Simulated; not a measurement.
Calculated with an electronic-structure code (gas phase, PBE0-D4/def2-TZVP geometries, no zero-point term in ΔE). CCSD(T)/CBS adds triple-zeta CCSD(T) − MP2 to the extrapolated MP2 energy (def2 sets, frozen cores). One conformer a species, not always the lowest. Close contacts that the SMILES don't draw, and that count in the energies: Cl···Al 2.53 Å in `[AlH2][SiH2][SiH2]Cl`; H···Al 2.01 Å in `[AlH2][SiH2][SiH2][SiH3]`.

Consider the redistribution: `FB([SiH3])C[SiH3]` + `[AlH2][SiH2][SiH2]Cl` → `FB(Cl)C[SiH3]` + `[AlH2][SiH2][SiH2][SiH3]`.

| species | MP2/def2-QZVPP energy (Eh) |
| --- | --- |
| `FB([SiH3])C[SiH3]` | -745.51658 |
| `[AlH2][SiH2][SiH2]Cl` | -1283.45767 |
| `FB(Cl)C[SiH3]` | -914.48084 |
| `[AlH2][SiH2][SiH2][SiH3]` | -1114.50260 |

Work out ΔE.

ΔE = (-914.48084) + (-1114.50260) − (-745.51658) − (-1283.45767) = -0.00919 Eh = -0.25 eV. CCSD(T)/CBS gives -0.25 eV.

Largest T1 diagnostic among the species: 0.014.

In def2-TZVPP, CCSD(T) changes the Hartree–Fock value by −0.13 eV (the triples alone add −0.02 eV) and MP2 changes it by −0.12 eV.

Wall-clock times of runs on species here (10 to 13 atoms): PBE0-D4/def2-TZVPP single point (4 runs), 3.3 to 5.5 s each; PBE0-D4/def2-TZVP vibrational analysis (3 runs), 3.5 to 4 min each. They ran on 2 to 4 threads of Arm Neoverse V1 or Arm Neoverse V2. The hosts were shared, so the times are rough. The program was a development build.
